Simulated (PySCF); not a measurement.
How methods differ on the excitation energy of At²⁺

At²⁺ [Xe] 4f14 5d10 6s2 6p3 (4S) → At²⁺ [Xe] 4f14 5d10 6s2 6p2 6d1 (high-spin determinant), as a difference of total energies. Calculation: PySCF 2.14, in x2c-TZVPPall with one added diffuse shell each of s, p, d, f type (12s8p7d4f, 99 functions); the spin-free X2C one-electron Hamiltonian (Gaussian nucleus). Correlated levels: valence and next inner shell: [Kr] 4d10 4f14 frozen. The calculations carry no spin-orbit coupling.

| method | excitation energy (eV) |
| --- | --- |
| UHF | 14.370 |
| MP2 (valence and next inner shell) | 14.214 |
| SCS-MP2 (valence and next inner shell) | 14.177 |
| CCSD (valence and next inner shell) | 13.939 |
| CCSD(T) (valence and next inner shell) | 13.566 |

Q: How much does correlation contribute at CCSD(T) (valence and next inner shell)?

A: 13.566 − (14.370) = -0.804 eV, measured against UHF.

Spin-orbit coupling is strong in these open shells (close to jj coupling). The scalar numbers leave it out and a first-order estimate fails, so it can dominate the gap to the real levels.

The promoted electron is Rydberg-like, and one or two diffuse shells describe it only roughly, which tends to raise the upper state.

The coupled-cluster amplitudes are large for the upper state (T1 above 0.03 or a double amplitude above 0.15), so a single reference is strained.

One determinant can mix LS terms or lose the atom's symmetry, so its energy needn't be that of a pure term.
